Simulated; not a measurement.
Removal energies from neutral meitnerium, [Rn] 5f14 6d7 7s2, by Delta-SCF beside the eigenvalue of the level emptied. All-electron calculation, scalar-relativistic Kohn-Sham, r2SCAN, spin-polarised, spherical densities, finite nucleus; meta-GGA in the generalised Kohn-Sham scheme; Fermi nuclear charge, rms radius of each element as measured or else 0.836 A^(1/3) + 0.57 fm. Program: a radial shooting solver on a logarithmic mesh with Libxc functionals. Open shells are filled with parallel spins first.

\begin{tabular}{lrrr}
removed from & final configuration & Delta-SCF (eV) & -eigenvalue (eV) \\ \hline
6d & [Rn] 5f14 6d6 7s2 & 9.113 & 4.836 \\
7s & [Rn] 5f14 6d7 7s1 & 10.627 & 7.504 \\
6p & [Hg] 5f14 6p5 6d7 7s2 & 56.138 & 50.871 \\
5f & [Rn] 5f13 6d7 7s2 & 58.523 & 50.580 \\
\end{tabular}

Time and hardware: 5 timed runs behind this took 0.43 to 6.5 s of wall time each (median 0.47 s), on one thread (processor not recorded).
